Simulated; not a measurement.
Question: Coulomb parameter of the 5f shell of the fermium ion Fm+ in the model configuration [Rn] 5f11 6d1 7s1, as a second difference U = [E(n + 0.25) + E(n - 0.25) - 2 E(n)] / (0.25)^2 with all orbitals relaxed. "Bare": the charge of the atom changes with n. "Screened": the 6d shell takes up the change at fixed total charge, which measures U(5f,5f) + U(6d,6d) - 2 U(5f,6d). Calculated with a radial shooting solver on a logarithmic mesh with Libxc functionals: scalar-relativistic Kohn-Sham, r2SCAN, spin-unpolarised, spherical densities, finite nucleus; meta-GGA in the generalised Kohn-Sham scheme; Fermi nuclear charge, rms radius 5.89 fm (estimated from 0.836 A^(1/3) + 0.57 fm). Estimate both.

Answer: U(bare) = 13.227 eV, U(screened by 6d) = 3.340 eV, against the Slater integral F0(5f,5f) = 23.204 eV with frozen orbitals.

Time and hardware: 5 timed runs behind this took 0.13 to 0.17 s of wall time each (median 0.14 s), on one thread (processor not recorded).
